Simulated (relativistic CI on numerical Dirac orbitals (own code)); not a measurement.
## Mc66+: computed level list

Computed by Dirac-Coulomb-Breit CI, KLI orbitals optimised for each configuration, model QED, unscaled Slater integrals (own radial code, finite nucleus).

CI space (outside the closed core [Ar] 3d10): 4s2 4p6 4d10 4f3, 4s2 4p6 4d9 4f4, 4s2 4p6 4d10 4f2 5s, 4s2 4p5 4d10 4f4, 4s2 4p6 4d10 4f 5s2, 4s2 4p6 4d10 4f2 5p, 4s2 4p4 4d10 4f5, 4s2 4p6 4d9 4f3 5s, 4s 4p6 4d10 4f4, 4s2 4p6 4d10 4f 5s 5p, 4s2 4p6 4d10 4f2 5d, 4s2 4p6 4d9 4f2 5s2, 4s2 4p6 4d9 4f3 5p, 4s2 4p6 4d10 4f 5s 5d, 4s2 4p6 4d10 4f 5p2, 4s2 4p6 4d10 4f2 5f, 4s2 4p6 4d10 4f2 5g, 4s2 4p6 4d10 4f 5p 5d, 4p6 4d10 4f5, 4s2 4p5 4d10 4f3 5s, 4s2 4p6 4d10 4f2 6s, 4s2 4p5 4d10 4f2 5s2, 4s2 4p6 4d10 4f 5d2, 4s2 4p6 4d10 4f2 6p, 4s2 4p6 4d10 4f2 6d, 4s2 4p6 4d10 4f2 6g, 4s 4p6 4d10 4f2 5s2, 4s2 4p6 4d10 4f2 7s, 4p6 4d10 4f4 5s. Levels of other configurations are missing.

| No. | Configuration | Term | J | E (eV) | % | Landé g | Lifetime (s) | jj configuration (%) |
| --- | --- | --- | --- | --- | --- | --- | --- | --- |
| 41 | 4s2 4p6 4d10 4f3 | 2F° | 7/2 | 185.191 | 60 | 1.115 | 2.99e-07 | 4f7/2^3 (97) |
| 42 | 4s2 4p6 4d9 4f4 | 4H | 9/2 | 419.787 | 21 | 0.953 | 8.05e-11 | 4d5/2^5 4f5/2^4 (98) |
| 43 | 4s2 4p6 4d9 4f4 | 4H | 7/2 | 423.350 | 21 | 0.861 | 8.87e-11 | 4d5/2^5 4f5/2^4 (95) |
| 44 | 4s2 4p6 4d9 4f4 | 4I | 11/2 | 425.777 | 19 | 0.949 | 1.63e-10 | 4d5/2^5 4f5/2^4 (97) |
| 45 | 4s2 4p6 4d9 4f4 | 4G | 5/2 | 427.256 | 24 | 0.791 | 9.87e-11 | 4d5/2^5 4f5/2^4 (96) |
| 46 | 4s2 4p6 4d9 4f4 | 4F | 3/2 | 428.929 | 30 | 0.680 | 5.17e-10 | 4d5/2^5 4f5/2^4 (96) |
| 47 | 4s2 4p6 4d9 4f4 | 4P | 1/2 | 430.022 | 37 | 1.668 | 7.91e-11 | 4d5/2^5 4f5/2^4 (97) |
| 48 | 4s2 4p6 4d9 4f4 | 2K | 13/2 | 431.669 | 22 | 0.956 | 3.76e-09 | 4d5/2^5 4f5/2^4 (98) |
| 49 | 4s2 4p6 4d9 4f4 | 4F | 3/2 | 432.519 | 23 | 0.883 | 8.24e-11 | 4d5/2^5 4f5/2^4 (94) |
| 50 | 4s2 4p6 4d9 4f4 | 4F | 5/2 | 433.497 | 17 | 1.090 | 1.02e-10 | 4d5/2^5 4f5/2^4 (97) |
| 51 | 4s2 4p6 4d9 4f4 | 2G | 9/2 | 436.445 | 19 | 1.023 | 2.57e-09 | 4d5/2^5 4f5/2^4 (97) |
| 52 | 4s2 4p6 4d9 4f4 | 2F | 7/2 | 441.341 | 17 | 1.059 | 2.98e-10 | 4d5/2^5 4f5/2^4 (97) |
| 53 | 4s2 4p6 4d9 4f4 | 2D | 5/2 | 458.065 | 18 | 1.198 | 8.51e-10 | 4d5/2^5 4f5/2^4 (96) |
| 54 | 4s2 4p6 4d9 4f4 | 6I | 11/2 | 465.138 | 26 | 1.079 | 8.68e-11 | 4d5/2^5 4f5/2^3 4f7/2 (97) |
| 55 | 4s2 4p6 4d9 4f4 | 4F | 9/2 | 469.114 | 20 | 1.125 | 7.10e-11 | 4d5/2^5 4f5/2^3 4f7/2 (97) |
| 56 | 4s2 4p6 4d9 4f4 | 6K | 13/2 | 469.326 | 25 | 1.058 | 1.18e-10 | 4d5/2^5 4f5/2^3 4f7/2 (97) |
| 57 | 4s2 4p6 4d9 4f4 | 4I | 9/2 | 470.843 | 28 | 0.954 | 6.05e-11 | 4d5/2^5 4f5/2^3 4f7/2 (97) |
| 58 | 4s2 4p6 4d9 4f4 | 6P | 3/2 | 471.994 | 27 | 1.780 | 1.05e-10 | 4d5/2^5 4f5/2^3 4f7/2 (97) |
| 59 | 4s2 4p6 4d9 4f4 | 4F | 7/2 | 472.251 | 21 | 1.189 | 6.19e-11 | 4d5/2^5 4f5/2^3 4f7/2 (96) |
| 60 | 4s2 4p6 4d9 4f4 | 6F | 5/2 | 472.604 | 23 | 1.274 | 9.50e-11 | 4d5/2^5 4f5/2^3 4f7/2 (97) |
| 61 | 4s2 4p6 4d9 4f4 | 4K | 15/2 | 473.062 | 24 | 1.048 | 2.16e-10 | 4d5/2^5 4f5/2^3 4f7/2 (97) |
| 62 | 4s2 4p6 4d9 4f4 | 4H | 7/2 | 473.945 | 25 | 0.894 | 4.38e-11 | 4d5/2^5 4f5/2^3 4f7/2 (97) |
| 63 | 4s2 4p6 4d9 4f4 | 4G | 5/2 | 474.337 | 26 | 0.787 | 5.73e-11 | 4d5/2^5 4f5/2^3 4f7/2 (96) |
| 64 | 4s2 4p6 4d9 4f4 | 4K | 11/2 | 475.024 | 35 | 0.952 | 1.67e-10 | 4d5/2^5 4f5/2^3 4f7/2 (98) |
| 65 | 4s2 4p6 4d9 4f4 | 2I | 13/2 | 475.190 | 21 | 1.015 | 6.82e-11 | 4d5/2^5 4f5/2^3 4f7/2 (98) |
| 66 | 4s2 4p6 4d9 4f4 | 4M | 19/2 | 476.000 | 24 | 1.036 | 2.17e-08 | 4d5/2^5 4f5/2^3 4f7/2 (99) |
| 67 | 4s2 4p6 4d9 4f4 | 4L | 17/2 | 476.039 | 25 | 1.045 | 9.13e-11 | 4d5/2^5 4f5/2^3 4f7/2 (97) |
| 68 | 4s2 4p6 4d9 4f4 | 2N | 21/2 | 476.178 | 32 | 1.030 |  | 4d5/2^5 4f5/2^3 4f7/2 (99) |
| 69 | 4s2 4p6 4d9 4f4 | 4H | 7/2 | 476.219 | 29 | 0.933 | 4.06e-11 | 4d5/2^5 4f5/2^3 4f7/2 (97) |
| 70 | 4s2 4p6 4d9 4f4 | 4L | 15/2 | 477.931 | 26 | 1.043 | 1.02e-10 | 4d5/2^5 4f5/2^3 4f7/2 (98) |

Energies count from the lowest computed level; ° marks odd parity; lifetimes are radiative, by E1, M1, E2, M2 decay to levels of this space only. Filled j subshells are mostly left out of the jj labels.

The mean weight of the leading LS term, summed over parents, in these 30 levels is 25 %, and that of the leading jj configuration (from the same eigenvectors) 97 %, so jj coupling describes them better and the LS labels are nominal.

At this charge energies of transitions that change n are usually good to better than 1 %, and those within a shell (Δn = 0) to a few per cent.

LS names give the leading component of a level, which can be under half, so a name can repeat, a term be missing and a line seem to break the LS rules.

Run time: the calculation behind this took 25 s (wall time) on one thread (processor not recorded).
